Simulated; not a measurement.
Values are calculated unless marked as measured or tabulated.
Problem. Code: a radial shooting solver on a logarithmic mesh with Libxc functionals. Model: scalar-relativistic Kohn-Sham, LDA (Slater exchange, VWN5 correlation), spin-polarised, spherical densities, finite nucleus; open shells are filled with parallel spins first (spin-orbit coupling, left out, can overturn this in heavy ions); Fermi nuclear charge, rms radius of each element as measured or else 0.836 A^(1/3) + 0.57 fm. Response by self-consistent Sternheimer equations with the Hartree and adiabatic LDA kernel, the relativistic mass of each level held fixed and spin-orbit coupling left out. For heavy and open-shell atoms this level of theory can miss by tens of per cent. Rank Si, Ru, Te, Np+, Re3+, Ca, Sb, C2+ (NIST ground configurations) by static dipole polarisability, largest first.

Solution. Ca 146.5, Np+ 64.61, Ru 56.32, Sb 47.25, Si 41.88, Te 40.68, Re3+ 7.455, C2+ 4.249 bohr^3.

Time and hardware: 8 timed runs behind this took 0.2 to 5.8 s of wall time each (median 1.6 s), on one thread (processor not recorded).
